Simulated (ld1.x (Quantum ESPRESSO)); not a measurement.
# Building the TM potential for plutonium (PBE, scalar-relativistic).

- Element: plutonium
- Generator: ld1.x (Quantum ESPRESSO) 7.5
- Type: norm-conserving Troullier–Martins (Kleinman–Bylander form)
- Functional: PBE
- Relativity: scalar-relativistic
- Frozen core: [Xe] 4f14 5d10
- Valence charge: 16
- Reference configuration: 5f5.5 6s2 6p6 6d0.5 7s2 7p0
- Partial waves: 6s (bound): rc 1.45 bohr; 6p (bound): rc 2.70 bohr; 5f (bound): rc 1.50 bohr; 6d (bound): rc 4.10 bohr
- Local potential: the d channel
- Core correction: a·sin(br)/r model core inside 1.10 bohr

Occupied shells without a wave of their own: 7s. They enter only through the test configuration that unscreens the potential, and ld1.x also counts them in the model core charge.

Question: Does this generation succeed?

Answer: No. ld1.x (Quantum ESPRESSO) 7.5 stopped with "run_pseudo: Errors in PS-KS equation": the pseudo-atom solver did not find the valence states with the expected number of nodes, which is the usual sign of a ghost state. Before that it printed "Warning: n=4, l=3 expected 0 nodes, found 1".

Timing: the calculation behind this lasted 1 s of wall time on one thread (processor not recorded).
